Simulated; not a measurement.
The numbers below are computed, except where a source is named.
Ionisation ladder of osmium, from Os66+ to Os75+. Each ion is in the ground configuration listed by NIST, and IE = E(next ion) - E(this ion), with E = 0 for the bare nucleus. Code: a radial shooting solver on a logarithmic mesh with Libxc functionals. Model: scalar-relativistic Kohn-Sham, r2SCAN, spin-polarised, spherical densities, finite nucleus; open shells are filled with parallel spins first (spin-orbit coupling, left out, can overturn this in heavy ions); meta-GGA in the generalised Kohn-Sham scheme; Fermi nuclear charge, rms radius 5.4126 fm.

species  configuration  E (hartree)  IE, Delta-SCF (eV)  -e(HOMO) (eV)     HOMO  IE, NIST (eV)    kind  error (eV)
Os66+             [Ne]  -11732.8187             17044.7        16885.5       2p          16560  theory      +484.7
Os67+     [He] 2s2 2p5  -11106.4389             17374.3        17217.5  2p down          16900  theory      +474.3
Os68+     [He] 2s2 2p4  -10467.9437             17694.4        17543.4  2p down          17270  theory      +424.4
Os69+     [He] 2s2 2p3   -9817.6850             18171.4        18005.8    2p up          17620  theory      +551.4
Os70+     [He] 2s2 2p2   -9149.8990             18510.6        18347.4    2p up          19600  theory     -1089.4
Os71+     [He] 2s2 2p1   -8469.6454             18840.1        18682.7    2p up          20030  theory     -1189.9
Os72+         [He] 2s2   -7777.2860               20613          20502       2s          20570  theory       +43.0
Os73+         [He] 2s1   -7019.7736               20959          20846    2s up        20920.6  theory       +38.4
Os74+             [He]   -6249.5448               84294          83813       1s        83976.2  theory      +318.3
Os75+              1s1   -3151.7811               85764          85278    1s up        85614.4  theory      +149.9

Reference values: NIST Atomic Spectra Database (exp. = measured, semi-emp. = semi-empirical, theory = theoretical value adopted there). The ionisation energy per charge of the ion left behind rises most, in proportion, at Os74+ ([He]), from 283.23 to 1123.9 eV. Open shells are spherical and high-spin; term and fine-structure splittings are not resolved. Spin-orbit splitting is averaged out at the scalar-relativistic level.

Run times: 10 timed runs behind this needed 0.03 to 0.08 s of wall time each (median 0.06 s), on one thread (processor not recorded).
